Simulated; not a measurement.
Coupled-cluster diagnostics for TaO2.

Geometry of the doublet (PBE0-D4/def2-TZVP):

```xyz
3

Ta   -0.3597   -0.7176    0.8315
O    -0.4578    0.6925   -0.4036
O     0.8175    0.0251   -0.4279
```

In the def2 sets Ta takes a core potential; there is no spin–orbit coupling. Correlated methods freeze 2 core orbitals; core or outer-core shells of Ta are correlated, in sets that lack core-valence functions. The structure holds 1 bond(s) between oxygen atoms. Another isomer (doublet) lies 5.18 eV lower at PBE0-D4/def2-TZVP; other spin states weren't run for this one.

Estimate the CCSD(T) correlation energy, the shares of MP2 and (T), T1 and the reference's ⟨S²⟩ for: charge 0, doublet, own geometry in def2-TZVPP; and the rough time on 4 threads of Arm Neoverse V1 on a shared host.


```tsv
state	basis	correlation (eV)	MP2 share (%)	(T) share (%)	T1	⟨S²⟩ (pure)	wall time	remarks
charge 0, doublet, own geometry	def2-TZVPP	-23.209	95.0	5.4	0.066	1.48 (0.75)	38 s	large T1, spin-contaminated
```
Customary marks for T1 are 0.02 (closed shells), 0.045 (open shells) and about 0.05 (3d metals). T1 exceeds 0.02 in 1 of 1 rows and 0.045 in 1; the higher it lies, the less the single-reference result can be trusted.
